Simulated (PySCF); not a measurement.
From one molecule to another.

First species: C₁₁H₁₂.
InChI=1S/C11H12/c1-4-5-6-7-8-9-10-11(2)3/h4,7-8,11H,1H2,2-3H3/b8-7-

Second species: SiMe2(SiMe3)2, C₈H₂₄Si₃.
Cartesian coordinates in Å at the PBE0-D3(BJ)/def2-SVP level; atoms count from 1:
```xyz
35
C8H24Si3 angstrom
Si     0.8684    0.0047    0.4642
C      1.0956    0.0586    2.3497
H      0.1217    0.0592    2.8643
H      1.6397    0.9665    2.6569
H      1.6662   -0.8145    2.7047
C      2.5781   -0.0455   -0.3624
H      3.1753    0.8382   -0.0863
H      2.4863   -0.0630   -1.4597
H      3.1387   -0.9432   -0.0556
Si    -0.2970    1.9324   -0.2088
C     -0.9195    1.7509   -1.9849
C     -1.7745    2.2088    0.9378
C      0.8482    3.4342   -0.1085
H     -1.4174    2.6745   -2.3229
H     -1.6460    0.9271   -2.0674
H     -0.0912    1.5399   -2.6797
H     -2.4590    1.3465    0.9266
H     -1.4441    2.3621    1.9773
H     -2.3460    3.1001    0.6305
H      1.2331    3.5722    0.9143
H      1.7128    3.3175   -0.7810
H      0.3163    4.3561   -0.3970
Si    -0.3235   -1.9318   -0.1293
C     -2.1377   -1.7796    0.3808
C     -0.2234   -2.1938   -1.9989
C      0.4348   -3.4316    0.7382
H     -2.6903   -2.7032    0.1422
H     -2.6313   -0.9473   -0.1453
H     -2.2341   -1.5985    1.4631
H     -0.6520   -1.3411   -2.5477
H      0.8222   -2.3126   -2.3244
H     -0.7741   -3.1015   -2.2961
H      1.4935   -3.5561    0.4605
H      0.3825   -3.3266    1.8333
H     -0.0977   -4.3565    0.4609
```

Levels: PBE0/def2-SVPD for HOMO energy, LUMO energy, HOMO–LUMO gap and static isotropic polarisability; TDDFT PBE0/def2-SVPD for lowest singlet excitation; TDA PBE0/def2-SVPD for lowest triplet excitation (Tamm–Dancoff). Geometries: PBE0-D3(BJ)/def2-SVP. All species are isolated and taken at one optimised geometry, non-relativistic unless stated; the electronic structure was computed with PySCF and density fitting.

Values for the first species:

- HOMO energy: -6.15 eV
- LUMO energy: -1.85 eV
- HOMO–LUMO gap: 4.30 eV
- Lowest singlet excitation: 3.86 eV
- Lowest triplet excitation (Tamm–Dancoff): 2.24 eV
- Static isotropic polarisability: 149.6 au

(1) Estimate the same properties for the second species, and the change in each.

Results:

(1) 
```json
{"property": "HOMO energy", "first": "-6.15 eV", "second": "-6.50 eV", "second less first": "-0.35 eV"}
{"property": "LUMO energy", "first": "-1.85 eV", "second": "0.29 eV", "second less first": "+2.14 eV"}
{"property": "HOMO–LUMO gap", "first": "4.30 eV", "second": "6.79 eV", "second less first": "+2.49 eV"}
{"property": "lowest singlet excitation", "first": "3.86 eV", "second": "5.86 eV", "second less first": "+2.00 eV"}
{"property": "lowest triplet excitation (Tamm–Dancoff)", "first": "2.24 eV", "second": "5.25 eV", "second less first": "+3.01 eV"}
{"property": "static isotropic polarisability", "first": "149.6 au", "second": "183.8 au", "second less first": "+34.2 au"}
```

On the first: The vertical singlet–triplet gap S1 − T1 is 1.62 eV (TDDFT singlet less Tamm–Dancoff triplet; S1: HOMO→LUMO, weight 0.96; T1: HOMO→LUMO, weight 0.94). No computed singlet falls in the visible range (750 to 380 nm, 1.65 to 3.26 eV); S1 lies 0.60 eV above its blue end.

On the second: S1 lies 0.93 eV below the HOMO–LUMO gap; its leading configuration is HOMO→LUMO, weight 0.91. The vertical singlet–triplet gap S1 − T1 is 0.61 eV (TDDFT singlet less Tamm–Dancoff triplet).

Timing: of two timed runs behind this (TDDFT PBE0/def2-SVPD; inputs of 23 to 35 atoms), the shorter needed 82 s of wall time and the longer 2 min, on 2 threads of AMD EPYC 9R45 or Intel Xeon Platinum 8259CL. The hosts were shared with other jobs.
